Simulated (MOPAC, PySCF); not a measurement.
C12H12 with the pieces (SMILES) C12C3C4C1C1C4C4C5C3C2C5C14, neutral singlet in the gas phase. The geometry has D6h symmetry (within 0.05 Å) and had no frequency check at the DFT level, so a distortion to lower symmetry isn't ruled out.

Cartesian coordinates (Å):
```xyz
24

C      1.5494     0.0006     0.7753
C      0.7740     1.3408     0.7779
C     -0.7743     1.3393     0.7801
C     -1.5472    -0.0024     0.7797
C     -0.7717    -1.3425     0.7771
C      0.7766    -1.3411     0.7749
H      2.4874     0.0009     1.3477
H      1.2427     2.1523     1.3518
H     -1.2429     2.1498     1.3554
H     -2.4836    -0.0039     1.3548
H     -1.2387    -2.1553     1.3506
H      1.2468    -2.1529     1.3470
C      1.5472     0.0024    -0.7797
C      0.7717     1.3425    -0.7771
C     -0.7766     1.3410    -0.7749
C     -1.5494    -0.0007    -0.7753
C     -0.7739    -1.3408    -0.7779
C      0.7743    -1.3393    -0.7801
H      2.4836     0.0039    -1.3548
H      1.2387     2.1553    -1.3506
H     -1.2468     2.1528    -1.3470
H     -2.4874    -0.0009    -1.3477
H     -1.2426    -2.1523    -1.3519
H      1.2430    -2.1498    -1.3554
```
Charge 0, spin multiplicity 1.

All levels are single points at this geometry (PBE0-D3(BJ)/def2-SVP); Pople sets use spherical d functions. Orbital energies aren't observables, and empty levels follow the basis.

PBE-D3(BJ)/def2-SVP in PySCF gives gap (eV) = 5.59.

Estimate the gap (eV) from each of these levels: B3LYP-D3(BJ)/def2-SVP in PySCF; ωB97X-D3(BJ)/def2-SVP in PySCF; PBE/6-31G* in PySCF; AM1 in MOPAC; PM7 in MOPAC.


```tsv
level	gap (eV)
B3LYP-D3(BJ)/def2-SVP in PySCF	7.28
ωB97X-D3(BJ)/def2-SVP in PySCF	12.22
PBE/6-31G* in PySCF	6.01
AM1 in MOPAC	13.04
PM7 in MOPAC	12.69
```
